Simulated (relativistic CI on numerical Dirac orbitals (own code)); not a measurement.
# What each ingredient does to the levels of Ds⁸⁸⁺

Base calculation: Dirac-Coulomb-Breit CI, separate exchange-only KLI orbitals for each configuration, QED by a radiative potential, unscaled Slater integrals.

CI space (outside the closed core [Ne]): 3s2.3p6.3d4, 3s2.3p5.3d5, 3s2.3p4.3d6, 3s.3p6.3d5, 3p6.3d6, 3s.3p5.3d6, 3s2.3p6.3d3.4s, 3s2.3p6.3d3.4p, 3s2.3p6.3d3.4d, 3s2.3p5.3d4.4s, 3s2.3p6.3d3.4f, 3s2.3p6.3d2.4s2, 3s2.3p6.3d2.4s.4p, 3s2.3p6.3d2.4s.4d, 3s2.3p6.3d3.5s, 3s2.3p6.3d2.4p2. Levels of other configurations are missing.

Variants: (1) P86 correlation estimate; (2) Breit term removed; (3) one mean potential for all configurations. Shifts of the energy above 3s2.3p6.3d4 3P_0, in eV, for the lowest level and the first level of each name with at least 55 % of one term (blank where a level changes its place among those of its configuration and J or its character, or is not in the variant):

```csv
Level,Base,Δ(1),Δ(2),Δ(3)
3s2.3p6.3d4 3P_0,0.00,0.00,0.00,0.00
3s2.3p6.3d4 5D_2,910.63,0.00,+16.81,+0.03
3s2.3p6.3d4 5D_0,913.14,0.00,+15.23,+0.03
3s2.3p6.3d4 3H_5,920.94,0.00,+25.01,+0.03
3s2.3p6.3d4 1I_6,923.12,0.00,+29.29,+0.03
3s2.3p6.3d4 3F_4,973.19,0.00,+20.35,+0.03
3s2.3p6.3d4 1S_0,1032.15,0.00,+13.39,+0.02
3s2.3p6.3d4 3H_6,1387.37,0.00,+35.89,+0.05
3s2.3p6.3d4 3G_5,1389.03,0.00,+32.55,+0.05
3s2.3p6.3d4 3P_1,1437.48,0.00,+22.70,+0.04
3s2.3p5.3d5 3P°_0,1498.88,+0.43,+18.82,-0.86
```

At this charge energies of transitions that change n are usually good to better than 1 %, and those within a shell (Δn = 0) to a few per cent.

Ionisation energy from the two ground configurations alone: base 13501.7 eV; Breit term removed 13523.9 eV. The NIST ASD value (theoretical) is 13500 eV.

LS names give the leading component of a level, which can be under half, so a name can repeat, a term be missing and a line seem to break the LS rules.

Cost: 4 timed runs behind this needed 1.7 to 2.4 s of wall time each, on one thread (processor not recorded).
